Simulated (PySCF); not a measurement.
From computed data to an observable: entropy of an ideal gas

Ga(H)(Cl)2(NH3) (Cl₂GaH₄N), SMILES N.[Cl][GaH][Cl] (of its parts, which are bonded in the computed structure), neutral, multiplicity 1.

Geometry: PBE0-D3(BJ)/def2-SVP. The structure was generated by enumeration; whether it is a known compound was not checked.

PBE0-D3(BJ)/def2-SVP (PySCF 2.14.0) gives the harmonic wavenumbers 113, 127, 129, 151, 367, 395, 406, 536, 590, 669, 678, 1193, 1604, 1624, 2027, 3481, 3611, 3631 cm⁻¹ and the rotational temperatures 0.1720, 0.0875, 0.0719 K. The molar mass is 158.66 g/mol, the symmetry number 1, the spin multiplicity 1.

Task: Work out the entropy at 298.15 K and 1 atm in the rigid-rotor, harmonic-oscillator model.

Result: 
Translation (Sackur–Tetrode at 1 atm): S = R[1.5 ln M + 2.5 ln T − 1.16487] = 171.9 J/(mol K).
Rotation: q = (√π/σ) T^1.5/√(θA θB θC) = 277000, S = R[ln q + 3/2] = 116.7 J/(mol K).
Vibration: with u = 1.4388 ν/T, each mode gives R[u/(e^u − 1) − ln(1 − e^−u)]:
```
ν (cm⁻¹)  modes     u  S (J/(mol K))
--------  -----  ----  -------------
113           1  0.55          13.46
127           1  0.61          12.51
129           1  0.62          12.39
151           1  0.73          11.13
367           1  1.77           4.57
395           1  1.91           4.11
406           1  1.96           3.94
536           1  2.59           2.40
590           1  2.85           1.95
669           1  3.23           1.44
678           1  3.27           1.39
1193          1  5.76           0.18
1604          1  7.74           0.03
1624          1  7.84           0.03
2027          1  9.78           0.01
```
The stiffer modes add less than 0.005 each. Sum 69.5 J/(mol K).
Spin: R ln 1 = 0.0 J/(mol K).
Total 358.2 J/(mol K); the program's own thermochemistry gives 358.2. Translation makes up 48 % and vibration 19 %. Anharmonicity, hindered rotation and orbital degeneracy are left out.
